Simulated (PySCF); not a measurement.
**Ionisation energy of Cm by level of theory**

Cm [Rn] 5f7 6d1 7s2 (9D) → Cm⁺ [Rn] 5f7 7s2 (8S), as a difference of total energies. All numbers are calculated (PySCF 2.14, the spin-free X2C one-electron Hamiltonian (Gaussian nucleus), in ANO-RCC-VTZP (9s8p6d4f2g1h, 120 functions)). The calculations carry no spin-orbit coupling.

```
method  ionisation energy (eV)  difference from reference (eV)
   UHF                   5.131                          -0.861
  MN15                   5.700                          -0.292
  BP86                   5.906                          -0.086
```

Reference: 5.992 eV (measured; NIST Atomic Spectra Database, ionization energies).

The reference lies between the lowest fine-structure levels, while these numbers refer to the centres of the terms.
